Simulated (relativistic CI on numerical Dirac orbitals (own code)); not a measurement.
## Inner-shell lines of Hg66+

These numbers are calculated, not measured: Dirac-Coulomb-Breit CI, orbitals from a KLI potential per configuration, model QED (radiative potential, 1s self-energy scaled to tabulated hydrogen-like ionisation energies), unscaled Slater integrals (own radial code, finite nucleus).

Configuration list (outside the closed core 1s2 2p6): 2s2 3s2 3p2, 2s 3s2 3p3, 2s 3s2 3p2 4p, 2s 3s 3p3 4p, 2s2 3s 3p3, 2s 3s 3p4. Levels of other configurations are missing.

The table holds the strongest lines. The upper levels have an inner-shell vacancy. Auger decay, open to those above the ionisation limit, is not computed, and radiative decays to configurations outside the model are missing too. Absolute energies can be off by a few tenths of a per cent, so close lines can change order. LS names give the leading component, which can be well under half, for lower levels too. Brackets number the levels in order of energy.

| λ (Å) | Upper | Lower | A (s⁻¹) | gA (s⁻¹) |
| --- | --- | --- | --- | --- |
| 1.01024 | 2s 3s2 3p3 5S°_2 [18] | 2s2 3s2 3p2 3P_2 [6] | 2.65e+14 | 1.33e+15 |
| 1.00969 | 2s 3s2 3p3 3P°_2 [16] | 2s2 3s2 3p2 1D_2 [3] | 4.06e+14 | 2.03e+15 |
| 1.0095 | 2s 3s2 3p3 3S°_1 [19] | 2s2 3s2 3p2 3P_2 [6] | 5.65e+14 | 1.69e+15 |
| 1.00949 | 2s 3s 3p4 3D_3 [34] | 2s2 3s 3p3 3P°_2 [14] | 5.31e+14 | 3.72e+15 |
| 1.00911 | 2s 3s2 3p3 1P°_1 [17] | 2s2 3s2 3p2 1D_2 [3] | 7.08e+14 | 2.12e+15 |
| 1.0091 | 2s 3s2 3p3 3D°_3 [20] | 2s2 3s2 3p2 3P_2 [6] | 5.43e+14 | 3.80e+15 |
| 1.00894 | 2s 3s 3p4 5P_3 [24] | 2s2 3s 3p3 5S°_2 [8] | 4.38e+14 | 3.07e+15 |
| 1.00881 | 2s 3s2 3p3 3P°_2 [16] | 2s2 3s2 3p2 3P_1 [2] | 4.10e+14 | 2.05e+15 |
| 1.00845 | 2s 3s2 3p3 1D°_2 [21] | 2s2 3s2 3p2 3P_2 [6] | 2.93e+14 | 1.47e+15 |
| 0.969637 | 2s 3s 3p4 5P_3 [24] | 2s2 3s 3p3 3P°_2 [4] | 2.03e+14 | 1.42e+15 |
| 0.968258 | 2s 3s 3p4 3D_1 [27] | 2s2 3s 3p3 3D°_1 [5] | 9.21e+14 | 2.76e+15 |
| 0.968053 | 2s 3s2 3p3 3D°_3 [20] | 2s2 3s2 3p2 1D_2 [3] | 1.83e+14 | 1.28e+15 |
| 0.968008 | 2s 3s2 3p3 1P°_1 [17] | 2s2 3s2 3p2 3P_0 [1] | 6.96e+14 | 2.09e+15 |
| 0.967771 | 2s 3s 3p4 3P_2 [25] | 2s2 3s 3p3 3P°_2 [4] | 8.98e+14 | 4.49e+15 |
| 0.967616 | 2s 3s2 3p3 3S°_1 [19] | 2s2 3s2 3p2 3P_1 [2] | 8.64e+14 | 2.59e+15 |
| 0.967525 | 2s 3s 3p4 3D_3 [34] | 2s2 3s 3p3 3D°_3 [9] | 5.01e+14 | 3.51e+15 |
| 0.967457 | 2s 3s2 3p3 1D°_2 [21] | 2s2 3s2 3p2 1D_2 [3] | 8.98e+14 | 4.49e+15 |
| 0.966768 | 2s 3s2 3p3 3P°_2 [30] | 2s2 3s2 3p2 3P_2 [6] | 5.44e+14 | 2.72e+15 |
| 0.966388 | 2s 3s2 3p3 3P°_1 [23] | 2s2 3s2 3p2 1D_2 [3] | 4.44e+14 | 1.33e+15 |
| 0.966262 | 2s 3s2 3p3 1P°_1 [31] | 2s2 3s2 3p2 3P_2 [6] | 8.63e+14 | 2.59e+15 |
| 0.966026 | 2s 3s 3p4 3S_1 [26] | 2s2 3s 3p3 3P°_2 [4] | 4.50e+14 | 1.35e+15 |
| 0.96599 | 2s 3s 3p4 3D_2 [35] | 2s2 3s 3p3 3D°_3 [9] | 7.23e+14 | 3.61e+15 |
| 0.775718 | 2s 3s 3p3 4p 3D_3 [55] | 2s2 3s 3p3 3P°_2 [4] | 1.95e+14 | 1.37e+15 |
| 0.774579 | 2s 3s 3p3 4p 3D_2 [70] | 2s2 3s 3p3 3D°_1 [5] | 1.70e+14 | 8.51e+14 |
| 0.774528 | 2s 3s2 3p2 4p 3D°_3 [50] | 2s2 3s2 3p2 1D_2 [3] | 2.06e+14 | 1.44e+15 |
| 0.774414 | 2s 3s2 3p2 4p 5D°_2 [47] | 2s2 3s2 3p2 3P_1 [2] | 1.63e+14 | 8.13e+14 |
| 0.773621 | 2s 3s2 3p2 4p 3D°_3 [91] | 2s2 3s2 3p2 3P_2 [6] | 2.13e+14 | 1.49e+15 |
| 0.765174 | 2s 3s 3p3 4p 5P_3 [78] | 2s2 3s 3p3 3P°_2 [4] | 1.81e+14 | 1.26e+15 |
| 0.764985 | 2s 3s 3p3 4p 3P_1 [79] | 2s2 3s 3p3 3P°_2 [4] | 2.86e+14 | 8.57e+14 |
| 0.764369 | 2s 3s2 3p2 4p 3D°_1 [45] | 2s2 3s2 3p2 3P_0 [1] | 3.11e+14 | 9.34e+14 |
| 0.764088 | 2s 3s2 3p2 4p 3D°_2 [62] | 2s2 3s2 3p2 3P_1 [2] | 2.63e+14 | 1.31e+15 |
| 0.764052 | 2s 3s2 3p2 4p 1F°_3 [68] | 2s2 3s2 3p2 1D_2 [3] | 3.03e+14 | 2.12e+15 |
| 0.763613 | 2s 3s2 3p2 4p 3P°_2 [114] | 2s2 3s2 3p2 3P_2 [6] | 2.47e+14 | 1.23e+15 |
| 0.763566 | 2s 3s2 3p2 4p 1D°_2 [73] | 2s2 3s2 3p2 1D_2 [3] | 1.95e+14 | 9.77e+14 |
| 0.763539 | 2s 3s2 3p2 4p 3D°_3 [116] | 2s2 3s2 3p2 3P_2 [6] | 2.18e+14 | 1.52e+15 |

Time and hardware: the run behind this took 0.47 s of wall time on one thread (processor not recorded).
